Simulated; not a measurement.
A set of 12 reactions (isomerisation), with CCSD(T)/CBS values in kJ/mol:

```tsv
reaction	ΔE
`NC1=C(O)C1` → `NC1CC1=O`	-70.4
`C[N](C)[GeH]` → `C[C](=N)[GeH3]`	23.5
`C[SiH](F)[SiH2]F` → `C[SiH2][SiH](F)F`	-22.1
`C=C[SiH2]Cl` → `Cl[SiH]1CC1`	43.3
`[CH3][AlH][SnH2][SiH3]` → `[AlH2][SiH2][CH2][SnH3]`	73.2
`BN([SiH3])[CH2][AlH2]` → `[BH2][AlH][N](C)[SiH3]`	88.2
`N[SiH2]C(F)[TeH]` → `C[Te][SiH](N)F`	-311.7
`[AlH2][CH2]CI` → `C[CH2][AlH][I]`	-200.2
`C=C(F)[SiH2][SeH]` → `CC1(F)[SiH2][Se]1`	13.1
`CB1N=C1C` → `BN=C1CC1`	97.4
`CO[SiH](N)Br` → `NC[SiH](O)Br`	57.5
`C[N](C)[GeH]` → `C/N=[CH]\[GeH3]`	67.8
```

Computed with an electronic-structure code on PBE0-D4/def2-TZVP structures; ΔE is electronic, products minus reactants. CCSD(T)/CBS adds triple-zeta CCSD(T) − MP2 to the extrapolated MP2 energy (def2 sets, frozen cores). DFT in def2-TZVPP. B3LYP here is the variant with VWN-RPA as its local correlation; programs differ in this. Elements past krypton have def2 core potentials. For Br, Ge, I, Se, Sn, Te outer-core shells are correlated without core-valence functions, which leaves a few kJ/mol of doubt a bond. Scalar relativity is left out up to krypton. Each species was taken in one conformer, which may not be the lowest. Close contacts that the SMILES don't draw, and that count in the energies: H···Al 1.96 Å in `[AlH2][SiH2][CH2][SnH3]`; H···Al 1.95 Å in `BN([SiH3])[CH2][AlH2]`.

Question: Give the mean, mean absolute and largest difference (level minus CCSD(T)/CBS, kJ/mol) for: PBE-D4, r2SCAN-D4, ωB97M-V, B2PLYP, PBE, r2SCAN, B3LYP, HF/def2-TZVPP, MP2/def2-TZVPP, SCS-MP2/def2-TZVPP, CCSD/def2-TZVPP, CCSD(T)/def2-TZVPP, MP2/def2-QZVPP, MP2/CBS(def2). (An estimate is asked.)

Answer: Computed: 
```
             level  mean  mean absolute  largest
            PBE-D4  -1.7            9.9    -28.3
         r2SCAN-D4  -3.6            6.2    -16.3
           ωB97M-V   1.1            3.6      9.4
            B2PLYP   1.5            3.3     11.5
               PBE  -1.5            9.6    -28.0
            r2SCAN  -3.6            6.3    -16.3
             B3LYP   3.9            7.1     19.5
     HF/def2-TZVPP   3.8           18.0     37.8
    MP2/def2-TZVPP  -3.1            4.7    -10.9
SCS-MP2/def2-TZVPP  -1.0            2.4     -8.1
   CCSD/def2-TZVPP  -1.0            4.4    -10.3
CCSD(T)/def2-TZVPP  -1.6            3.8    -10.8
    MP2/def2-QZVPP  -2.1            4.8    -14.0
     MP2/CBS(def2)  -1.4            6.0    -16.5
```

The largest T1 diagnostic in the set is 0.016, for `C[N](C)[GeH]` (customary mark 0.02).

CCSD(T)/CBS is a level of theory with its own doubt, and the functionals carry their triple-zeta basis error, so these figures describe this set and don't rank the functionals.

Wall-clock times of runs on species here (9 to 14 atoms): PBE-D4/def2-TZVPP single point (23 runs), 1.1 to 5.5 s each on 2 to 4 threads; r2SCAN-D4/def2-TZVPP single point (23 runs), 1.6 to 9.5 s each on 2 to 4 threads; B97M-V/def2-TZVPP single point (9 runs), 3 to 13 s each on 2 to 4 threads; MP2/def2-QZVPP single point (23 runs), 4.2 to 44 s each on 2 to 4 threads, plus one NVIDIA H100 GPU for 4 of the runs; PBE0-D4/def2-TZVP relaxation (23 runs), 7.5 s to 2.4 min each on 2 to 4 threads, plus one NVIDIA H100 GPU for 4 of the runs; PBE0-D4/def2-TZVP vibrational analysis (9 runs), 57 s to 4.4 min each on 2 to 4 threads. They ran on various AMD EPYC, Arm Neoverse and Intel Xeon processors (where recorded). Some hosts and some GPUs were shared, and the program was a development build.
